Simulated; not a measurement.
One start relaxed at several levels (unnamed code in def2-TZVP; correlated levels with the program's default frozen cores; PBE unrestricted, r2SCAN unrestricted, B3LYP (VWN5) unrestricted, PBE0 unrestricted, CCSD(T) unrestricted): SiHCl, multiplicity 1.

```xyz
3

Si     0.1475    -0.0402     0.7696
H      1.2055    -0.3347    -0.2432
Cl    -1.3530     0.3749    -0.5264
```
Charge 0, spin multiplicity 1.

CCSD(T) started from a stationary point reached with PBE0/def2-TZVP. Bonds are judged by distance (1.2 times the sum of covalent radii, 1.32 for bridging hydrogen, 1.5 where pieces are held stiffly; atoms across a flat four-ring of two O, N, S or halogen bridges, and doubly bridged s-block atoms, are not joined).

| level | first stationary point | lowering from it (kcal/mol) | final structure | point group | Cl–Si bonds (Å) | Si–H bonds (Å) | lowest mode (cm⁻¹) | rough cost (core-s, shared machine) |
|---|---|---|---|---|---|---|---|---|
| PBE | minimum | 0.0 | same bonds, bent, 95° | Cs | 2.096 | 1.544 | 503 | 30 |
| r2SCAN | minimum | 0.0 | same bonds, bent, 95° | Cs | 2.081 | 1.530 | 518 | 60 |
| B3LYP (VWN5) | minimum | 0.0 | same bonds, bent, 95° | Cs | 2.095 | 1.527 | 502 | 30 |
| PBE0 | minimum | 0.0 | same bonds, bent, 95° | Cs | 2.077 | 1.529 | 525 | 50 |
| CCSD(T) | minimum | 0.0 | same bonds, bent, 95° | Cs | [?] | [?] | [?] | 700 (from a pre-relaxed start) |

**Question.** Estimate the withheld CCSD(T) entries.

**Answer.** 
- CCSD(T), Cl–Si bonds (Å): 2.085
- CCSD(T), Si–H bonds (Å): 1.521
- CCSD(T), lowest mode (cm⁻¹): 526

No other multiplicity that converged ends lower.
PBE, r2SCAN, B3LYP (VWN5), PBE0: At the end point <S²> = 0.00.
CCSD(T): <S²> of the reference determinant is 0.29 against 0.00 for a pure state.
CCSD(T): The T1 diagnostic is 0.067, a warning sign for a single-reference method.
